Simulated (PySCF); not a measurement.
Identify the unknown among the candidates.

All candidates are C7H5FO.

- Rotational structure: rotational constants A, B, C: 5.163, 0.985, 0.827 GHz [PBE0-D3(BJ)/def2-TZVP]
- 1H NMR: chemical shifts (computed TMS as zero) by class: 10.27 (1 H), 8.23 (2 H), 7.40 (2 H) ppm [GIAO B97-2/pcSseg-2]
- Dipole: 2.37 D [B97-2/pcSseg-2]
- NMR, other nuclei: isotropic shieldings of nuclei other than C and H, by class: -296 (1 O), 279 (1 F) ppm [GIAO B97-2/pcSseg-2]
- 13C NMR: chemical shifts (computed TMS as zero) by class: 195.5 (1 C), 177.4 (1 C), 140.6 (2 C), 138.9 (1 C), 121.9 (2 C) ppm [GIAO B97-2/pcSseg-2]

Gas-phase values; electronic properties from PySCF, density fitting. Levels stand in brackets. One conformer (not necessarily the lowest) at the PBE0-D3(BJ)/def2-TZVP geometry, without solvent, vibrations or thermal averaging. Each NMR value is the plain mean over a class of atoms that symmetry, rotation or inversion makes alike.

Question: Which candidate is it?
A. `O=Cc1ccc(F)cc1`
B. `O=Cc1cccc(F)c1`
C. `O=Cc1ccccc1F`

Answer: A. It is `O=Cc1ccc(F)cc1`. Numbering: `[O:1]=[CH:2][c:3]1[cH:4][cH:5][c:6]([F:7])[cH:8][cH:9]1`. Its formula, C7H5FO, gives 5 degrees of unsaturation: 1 ring and 4 π bonds in the structure found (Kekulé form). 7 carbons fall into 5 classes; from least to most shielded: aldehyde carbon [C2] (195.5 ppm), aromatic C–F carbon [C6] (177.4 ppm), aromatic CH carbon [C4/C9] (140.6 ppm, 2 C, up to 6.2 ppm apart in this geometry), substituted aromatic carbon [C3] (138.9 ppm), aromatic CH carbon [C5/C8] (121.9 ppm, 2 C). Hydrogen classes from least to most shielded: 1 H on an aldehyde carbon, C2 (10.27 ppm), 2 H on 2 aromatic CH carbons, C4/C9 (8.23 ppm, a mean of values up to 0.6 ppm apart in this geometry), 2 H on 2 aromatic CH carbons, C5/C8 (7.40 ppm). The other shieldings belong to: -296 ppm, aldehyde oxygen [O1]; 279 ppm, aryl fluorine [F7]. The optimised geometry has point group Cs and is an asymmetric top.

The others, at the same levels:
- `O=Cc1ccccc1F` fails: it has 7 carbon classes against 5; its computed 13C shifts are 192.4 (1 C), 176.6 (1 C), 143.4 (1 C), 136.8 (1 C), 130.2 (1 C), 130.0 (1 C), 122.1 (1 C) ppm, 1H shifts are 10.84 (1 H), 8.43 (1 H), 7.81 (1 H), 7.47 (1 H), 7.35 (1 H) ppm and rotational constant A is 2.588 GHz (against 5.163 GHz).
- `O=Cc1cccc(F)c1` fails: it has 7 carbon classes against 5; its computed 13C shifts are 196.9 (1 C), 173.6 (1 C), 145.2 (1 C), 137.4 (1 C), 128.9 (1 C), 127.8 (1 C), 127.0 (1 C) ppm, 1H shifts are 10.28 (1 H), 8.24 (1 H), 7.74 (1 H), 7.58 (1 H), 7.52 (1 H) ppm and rotational constant A is 3.698 GHz (against 5.163 GHz).

Each candidate is one conformer, not necessarily the lowest. Dipoles, sizes and rotational constants follow the conformer. The torsions of the flexible species, by atom-mapped SMILES:
- `[O:1]=[CH:2][c:3]1[cH:4][cH:5][c:6]([F:7])[cH:8][cH:9]1`: O1–C2–C3–C4 0°
- `[O:1]=[CH:2][c:3]1[cH:4][cH:5][cH:6][cH:7][c:8]1[F:9]`: O1–C2–C3–C4 1°
- `[O:1]=[CH:2][c:3]1[cH:4][cH:5][cH:6][c:7]([F:8])[cH:9]1`: O1–C2–C3–C4 0°

Wall-clock times with 14 atoms in the input: B97-2/pcSseg-2 NMR shielding (3 runs), 45 s to 3.5 min each; PBE0-D3(BJ)/def2-TZVP geometry optimisation (3 runs), 4.6 to 19 min each. They ran on 2 threads of Intel Xeon Platinum 8375C or Intel Xeon at 2.5 GHz. This isn't a like-for-like benchmark. The hosts were shared, so the times are rough.
